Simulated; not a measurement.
All-electron atom: Nb XXXIV in [He] 2s2 2p4.

All-electron calculation, scalar-relativistic Kohn-Sham, BLYP, spin-polarised, spherical densities, finite nucleus; open shells are filled with parallel spins first (spin-orbit coupling, left out, can overturn this in heavy ions); Fermi nuclear charge, rms radius 4.324 fm. Program: a radial shooting solver on a logarithmic mesh with Libxc functionals.

Energy parts (Ry):
part                        energy
total                  -5548.45054
kinetic                 5756.84703
electron-nucleus      -11748.29757
Hartree                  556.86996
exchange-correlation    -113.86996

Orbitals (lengths in bohr, moments of r in powers of bohr):
orbital,occ.,eigenvalue (Ry),<r^4>
1s up,1,-1542.971,7.897e-06
1s down,1,-1541.774,7.873e-06
2s up,1,-335.3295,0.001235
2s down,1,-333.3659,0.001247
2p up,3,-318.2640,0.0008394
2p down,1,-315.9026,0.0008518

The highest occupied level is 2p down at -4298.1 eV. The spin density at the nucleus is -13.56 e/bohr^3 (1s -44.69, 2s 31.13). For comparison, the ionisation energy in NIST's Atomic Spectra Database is 4369 eV (semi-empirical). In exact Kohn-Sham theory the highest level is minus the ionisation energy, but local and semilocal functionals leave it too shallow, through self-interaction and a potential that decays too fast; potentials with the right tail come closer. The electron density at the nucleus is 8.333e+04 e/bohr^3 (large components only). Spin moment in Bohr magnetons: 2. The density falls to 0.001 e/bohr^3 at r = 0.54 bohr.

Run on one thread of a shared host, so times are rough (Arm Neoverse N1): 0.11 s of CPU time, 0.11 s wall, 15 iterations on 2189 mesh points.
